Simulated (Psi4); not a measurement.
Input for Psi4:
```
memory 2 GB

molecule {
-1 2
  Si   -1.11909809   -0.11289752    0.02233081
  P     1.15602004    0.15282726   -0.13415520
  H    -2.29260709   -0.93582205   -0.46776480
  H    -1.99536453    2.62276742   -0.64176567
  H    -1.35069510   -0.26986853    1.48176156
  H     1.36139732   -1.18560754    0.15803934
  H     2.16620900    0.42451950    0.83737793
}

set basis cc-pvtz
set reference uks

energy('cam-b3lyp')
print_variables()
```

Q: What does this run give for the total energy, number of basis functions, nuclear repulsion energy, <S^2>?

A: 
```yaml
total_energy: -633.7223 Eh
number_of_basis_functions: 138
nuclear_repulsion_energy: 85.3449 Eh
"<S^2>": 0.910
```

A gas-phase anion may not be bound at this level; its values then depend on the basis.

These values belong to the state on which the SCF converged, which isn't shown to be the lowest.
